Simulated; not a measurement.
Consider the ligand exchange at the Si–C bond: `O[SiH](F)C[SiH3]` + `O[BH][AlH2]` → `[AlH2][BH]O[SiH3]` + `C[SiH](O)F`.

Calculated with an electronic-structure code (gas phase, PBE0-D4/def2-TZVP geometries, no zero-point term in ΔE). CCSD(T)/CBS is the MP2 limit (def2-TZVPP, def2-QZVPP) plus CCSD(T) − MP2 in def2-TZVPP, frozen cores. Functionals use def2-TZVPP. B3LYP here is the variant with VWN-RPA as its local correlation; programs differ in this. One conformer a species, not always the lowest.

```csv
level,ΔE (eV)
B3LYP-D4,-0.85
B2PLYP,-0.87
SCS-MP2/def2-TZVPP,-0.87
SCS-MP2/def2-QZVPP,-0.88
```

Q: What does CCSD(T)/CBS give? (Estimate.)

A: Computed: -0.82 eV. The listed levels differ from it by -0.03, -0.05, -0.05, -0.06 eV.

Largest T1 diagnostic among the species: 0.014.

The D4 term adds +0.04 eV with B3LYP and +0.02 eV with PBE0; it sums over pairs of atoms, weighted by their polarisabilities, and B3LYP, whose exchange is more repulsive, gets the larger term. From PBE to PBE0 (25 % exact exchange), in def2-TZVPP and without D4, ΔE moves by −0.04 eV.

CCSD(T)/CBS has its own doubt, a few kJ/mol and more with outer-core shells, so smaller differences from it don't rank the levels.

Wall times of runs on species here (7 to 12 atoms): PBE0-D4/def2-TZVPP single point (4 runs), 0.7 to 5.5 s each on 2 to 4 threads; PBE0-D4/def2-TZVP vibrational analysis (3 runs), 17 s to 1.8 min each on 2 threads. They ran on various AMD EPYC, Arm Neoverse and Intel Xeon processors (where recorded). Some hosts were shared, so the times are rough. The program was a development build.
